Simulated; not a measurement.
Relaxation of a periodic cell of 34 atoms, B$_{16}$N$_{17}$O (surface hBN monolayer, adsorbate NO), to a largest force component of 0.03 eV/Å in at most 60 steps.

The calculation used DFT PBE, scalar-relativistic, plane waves, PAW. Settings: cutoff 420 eV, k mesh 1x1x1, gaussian smearing 0.05 eV, spin collinear.

```xyz
34
Lattice="10.0400 0.0000 0.0000 -5.0200 8.6949 0.0000 0.0000 0.0000 12.0000" Properties=species:S:1:pos:R:3
B 0.000 0.000 1.000
N 1.255 0.725 1.000
B -1.255 2.174 1.000
N 0.000 2.898 1.000
B -2.510 4.347 1.000
N -1.255 5.072 1.000
B -3.765 6.521 1.000
N -2.510 7.246 1.000
B 2.510 0.000 1.000
N 3.765 0.725 1.000
B 1.255 2.174 1.000
N 2.510 2.898 1.000
B 0.000 4.347 1.000
N 1.255 5.072 1.000
B -1.255 6.521 1.000
N 0.000 7.246 1.000
B 5.020 0.000 1.000
N 6.275 0.725 1.000
B 3.765 2.174 1.000
N 5.020 2.898 1.000
B 2.510 4.347 1.000
N 3.765 5.072 1.000
B 1.255 6.521 1.000
N 2.510 7.246 1.000
B 7.530 0.000 1.000
N 8.785 0.725 1.000
B 6.275 2.174 1.000
N 7.530 2.898 1.000
B 5.020 4.347 1.000
N 6.275 5.072 1.000
B 3.765 6.521 1.000
N 5.020 7.246 1.000
N 0.051 4.959 2.460
O 0.051 4.959 3.640
```

Problem. Where does it end, and by what steps?

Solution. It converged. The force dipped under the threshold on the way, but the program's further checks kept it going. Limits of this set-up: coarse k mesh, slab without dipole correction, a typed lattice constant that wasn't relaxed here. After 28 steps the energy has fallen by 3.087 eV; N33 moved furthest, 1.89 Å. Parted: B13–N33 (1.58 → 3.47 Å).

| step | energy less start (eV) | largest force component (eV/Å) | accepted |
| --- | --- | --- | --- |
| 0 | 0.0000 | 6.042 | yes |
| 1 | -1.4444 | 3.849 | yes |
| 2 | -1.8975 | 2.389 | yes |
| 3 | -2.2891 | 2.290 | yes |
| 4 | -2.6170 | 3.416 | yes |
| 5 | -2.8895 | 0.386 | yes |
| 6 | -2.9857 | 0.207 | yes |
| 7 | -3.0367 | 0.240 | yes |
| 8 | -3.0648 | 0.081 | yes |
| 9 | -3.0762 | 0.453 | yes |
| 10 | -3.0816 | 0.064 | yes |
| 11 | -3.0832 | 0.049 | yes |
| 12 | -3.0245 | 2.615 | no |
| 13 | -3.0840 | 0.007 | yes |
| 14 | -3.0846 | 0.050 | yes |
| 15 | -3.0847 | 0.075 | yes |
| 16 | -3.0849 | 0.064 | yes |
| 17 | -3.0854 | 0.098 | yes |
| 18 | -3.0855 | 0.231 | yes |
| 19 | -3.0858 | 0.073 | yes |
| 20 | -3.0861 | 0.010 | yes |
| 21 | -3.0864 | 0.038 | yes |
| 22 | -3.0865 | 0.092 | yes |
| 23 | -3.0867 | 0.074 | yes |
| 24 | -3.0868 | 0.085 | yes |
| 25 | -3.0869 | 0.129 | yes |
| 26 | -3.0870 | 0.070 | yes |
| 27 | -3.0872 | 0.025 | yes |
| 28 | -3.0872 | 0.025 | yes |

```xyz
34
Lattice="10.0400 0.0000 0.0000 -5.0200 8.6949 0.0000 0.0000 0.0000 12.0000" Properties=species:S:1:pos:R:3
B -0.067 0.015 0.914
N 1.188 0.740 0.914
B -1.322 2.189 0.914
N -0.067 2.914 0.916
B -2.577 4.363 0.911
N -1.322 5.088 0.909
B -3.832 6.537 0.912
N -2.577 7.261 0.913
B 2.443 0.015 0.914
N 3.698 0.740 0.913
B 1.188 2.189 0.915
N 2.443 2.914 0.916
B -0.068 4.363 0.915
N 1.189 5.087 0.919
B -1.322 6.537 0.912
N -0.067 7.261 0.912
B 4.953 0.015 0.913
N 6.208 0.740 0.913
B 3.699 2.189 0.914
N 4.953 2.914 0.913
B 2.444 4.363 0.913
N 3.698 5.088 0.913
B 1.188 6.538 0.916
N 2.443 7.261 0.913
B 7.463 0.016 0.913
N 8.718 0.740 0.914
B 6.208 2.189 0.913
N 7.463 2.914 0.912
B 4.954 4.363 0.912
N 6.208 5.087 0.911
B 3.698 6.537 0.913
N 4.953 7.261 0.913
N 0.832 5.136 4.171
O 1.411 4.287 4.701
```

Whether the end is a true minimum wasn't checked by a vibrational analysis.

Time of the run: 10 min on 2 threads of AMD EPYC 7R43 64-Core Processor (Zen 3), with other jobs on the host, peak memory 1.2 GiB.
